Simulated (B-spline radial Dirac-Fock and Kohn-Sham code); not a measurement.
Binding energies of Am⁴⁺ at several levels of theory

System: the Am⁴⁺ ion, configuration [Rn] 5f5.

The density-functional columns are spherical, spin-unpolarised Dirac-Kohn-Sham results without Breit or QED terms: −ε is minus the orbital energy of the initial state and ΔSCF the difference of two total energies. The reference in the last column comes from ΔSCF Dirac-Fock with Breit, self-energy and vacuum polarisation, finite nucleus, configuration average. All numbers are from a radial finite-basis atomic code, in eV; a selection of levels is shown. The Kohn-Sham columns are given as differences from the reference. For the 1s level of heavy atoms much of the gap between ΔSCF and the reference is the Breit and QED part, -824.5 eV here; for other levels the error of the functional can be larger.

```
level  PBE −ε − DF  PBE ΔSCF − DF  LDA −ε − DF  LDA ΔSCF − DF  Dirac-Fock
   1s       +100.5         +917.7        +10.1         +823.9    125021.2
   2s       -171.8          -13.8       -186.8          -28.5     23865.3
2p1/2        -99.8         +108.7       -107.4         +101.2     23002.5
2p3/2       -153.2           +5.0       -156.2           +2.2     18562.0
   3s       -117.1          -68.4       -121.1          -72.2      6192.9
3p1/2        -93.2          -40.1        -94.9          -41.7      5802.1
3p3/2        -96.9          -51.9        -97.4          -52.3      4761.7
3d3/2        -72.4          -17.9        -72.1          -17.6      4151.9
3d5/2        -75.7          -24.0        -75.5          -23.6      3947.2
   4s        -71.1          -48.7        -73.0          -50.6      1680.5
4p1/2        -60.9          -38.4        -61.8          -39.3      1502.0
4p3/2        -59.5          -39.2        -60.3          -40.0      1224.0
4d3/2        -45.0          -24.4        -45.1          -24.5       940.6
4d5/2        -44.7          -24.7        -44.8          -24.8       890.0
4f5/2        -23.7           -2.7        -23.2           -2.3       515.2
4f7/2        -24.1           -3.4        -23.6           -3.0       502.1
   5s        -29.1          -17.1        -28.8          -16.8       424.9
5p1/2        -23.2          -11.5        -22.8          -11.0       351.8
5p3/2        -23.9          -13.0        -23.9          -13.0       284.2
5d3/2        -12.6           -2.5        -12.5           -2.3       173.9
5d5/2        -12.6           -2.7        -12.5           -2.6       163.6
   5f         -5.4           +2.7         -5.1           +2.9       49.75
   6s         -9.9           -2.5         -9.5           -2.1       101.6
6p1/2         -5.8           +1.2         -5.4           +1.6       76.97
6p3/2         -5.2           +1.1         -4.9           +1.4       64.16
```

Values without a named source are computed, but for edge energies of neutral atoms, which are taken from tables.
